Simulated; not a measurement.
`NB/N=C/O` + `[SiH3][SeH]` → `NB[Se][SiH3]` + `N=CO`  (ligand exchange at a B–N bond)

Isolated molecules relaxed with PBE0-D4/def2-TZVP; ΔE leaves out vibrations. CBS: MP2 limit from def2 TZ/QZ plus the TZ coupled-cluster correction, frozen cores. This one scheme is used for every species. Functionals use def2-TZVPP. B3LYP here is the variant with VWN-RPA as its local correlation; programs differ in this. For Se outer-core shells are correlated without core-valence functions, which leaves a few kJ/mol of doubt a bond. Scalar relativity is left out up to krypton. Each species was taken in one conformer, which may not be the lowest.

| level | ΔE (kJ/mol) | difference from CCSD(T)/CBS |
| --- | --- | --- |
| PBE-D4 | 5.8 | 1.2 |
| PBE0-D4 | 6.8 | 2.2 |
| B3LYP-D4 | 12.6 | 8.0 |
| ωB97X-V | 10.4 | 5.8 |
| ωB97M-V | 11.9 | 7.3 |
| PBE | 9.6 | 5.0 |
| r2SCAN | 10.3 | 5.7 |
| PBE0 | 10.2 | 5.6 |
| B3LYP | 19.1 | 14.5 |
| SCS-MP2/def2-TZVPP | 7.3 | 2.7 |
| CCSD/def2-TZVPP | 8.7 | 4.1 |
| CCSD(T)/def2-TZVPP | 6.4 | 1.8 |
| HF/def2-QZVPP | 26.3 | 21.7 |
| HF/CBS(def2) | 26.4 | 21.8 |
| MP2/CBS(def2) | 2.0 | -2.6 |
| CCSD/CBS(def2) | 6.9 | 2.3 |
| CCSD(T)/CBS | 4.6 | 0 |

Largest T1 diagnostic among the species: 0.015.

The D4 term adds −6.4 kJ/mol with B3LYP and −3.4 kJ/mol with PBE0; it sums over pairs of atoms, weighted by their polarisabilities, and B3LYP, whose exchange is more repulsive, gets the larger term. In def2-TZVPP, CCSD(T) changes the Hartree–Fock value by −19.1 kJ/mol (the triples alone add −2.4 kJ/mol) and MP2 changes it by −21.7 kJ/mol.

CCSD(T)/CBS has its own doubt, a few kJ/mol and more with outer-core shells, so smaller differences from it don't rank the levels.

Wall-clock times of runs on species here (6 to 10 atoms): PBE-D4/def2-TZVPP single point (4 runs), 0.9 to 3.2 s each on 2 to 4 threads; B3LYP-D4/def2-TZVPP single point (4 runs), 1.1 to 5.5 s each on 2 to 4 threads; MP2/def2-QZVPP single point (3 runs), 7.5 to 28 s each on 2 to 4 threads; CCSD(T)/def2-QZVPP single point, 9.2 min on 2 threads. They ran on Arm Neoverse V1 or Arm Neoverse V2 (where recorded). Some hosts were shared with other jobs. The program was a development build.
